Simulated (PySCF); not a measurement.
## Dipole moment and polarisability of B(NMe3)Cl3

B(NMe3)Cl3, C3H9BCl3N.
Structure used (PBE0-D3(BJ)/def2-SVP), in Å, numbered top down from 1:
```xyz
17
C3H9BCl3N angstrom
B      0.000    0.015   -1.591
N     -0.001   -0.001    0.070
C      0.653    1.223    0.591
C     -1.394   -0.053    0.576
C      0.734   -1.187    0.569
H      0.648    1.196    1.690
H      0.106    2.099    0.227
H      1.681    1.262    0.215
H     -1.935    0.827    0.212
H     -1.877   -0.956    0.189
H     -1.379   -0.066    1.675
H      0.251   -2.091    0.182
H      1.764   -1.146    0.199
H      0.721   -1.185    1.668
Cl     1.753    0.076   -2.135
Cl    -0.925    1.511   -2.122
Cl    -0.826   -1.526   -2.154
```

Level: wB97X-D/def2-SVPD (PySCF), static field, nuclei fixed, core orbitals frozen in the response. The polarisability tensor in these axes (au):

```
x   97.43 -0.01  0.01
y   -0.01 97.43  0.01
z    0.01  0.01 98.64
```

Question: Diagonalise the tensor; give its mean and Δα, where Δα² is half the sum of the squared differences of the eigenvalues.

Answer: Principal values 97.42, 97.44 and 98.64 au; mean 97.83 au = 14.50 Å³ = 16.13 × 10⁻⁴⁰ C²·m²/J; Δα = 1.21 au (1 % of the mean).

Question: What is the dipole moment, and where does it point?

Answer: (0.00, -0.07, 6.69) D, 6.69 D in size, pointing from the negative to the positive side. Measured along this direction, the outermost atoms are Cl17, Cl16 and Cl15 at the negative end and H14, H6 and H11 at the positive end.

Question: In a dilute gas of rigid molecules at 273 K, how does the orientational term μ²/3kT compare with the electronic polarisability?

Answer: In Gaussian units μ²/3kT = 396.33 Å³ against 14.50 Å³, a ratio of 27.34; the Debye molar polarisation (4π/3)N_A(α + μ²/3kT) is 1036.3 cm³/mol, leaving out the vibrational part.

Question: Find the Langevin capture rate constant for H3+ (3.023 u) meeting this molecule (174.989 u), k = 2.342 × 10⁻⁹ cm³/s × √(α in Å³ / reduced mass in u).

Answer: The reduced mass is 2.97 u, so k = 5.17 × 10⁻⁹ cm³/s. The formula leaves out the permanent dipole, which adds to the capture rate.

Question: What are the principal values of the traceless quadrupole moment, Θ = ½Σq(3rr − r²1), about the centre of nuclear charge?

Answer: -2.78, -2.77, 5.54 D·Å. The values depend on the origin, since the dipole doesn't vanish. The electronic extent ⟨r²⟩ about the same centre is 1491 bohr², a root-mean-square distance of 2.15 Å for the 90 electrons.

Question: Molar refractivity from α?

Answer: Lorentz–Lorenz: R = (4π/3)N_A α = 2.5225 cm³/(mol·Å³) × 14.50 Å³ = 36.6 cm³/mol, in the limit of long wavelengths.

Question: Refractivity n − 1 of an ideal gas of it at 298.15 K and 1 atm, from the electronic α?

Answer: N = p/kT = 2.4615 × 10¹⁹ cm⁻³, so n − 1 = 2π × N × 14.50 × 10⁻²⁴ cm³ = 2242 × 10⁻⁶ at long wavelengths.

Geometry: PBE0-D3(BJ)/def2-SVP; no solvent, vibrations or thermal averaging.

Cost: the TDDFT wB97X-D/def2-SVPD run behind this (17 atoms in its input) took 1.9 min on one thread of Arm Neoverse V1, with a peak memory of 1.1 GiB. The host was shared, so the time is rough.
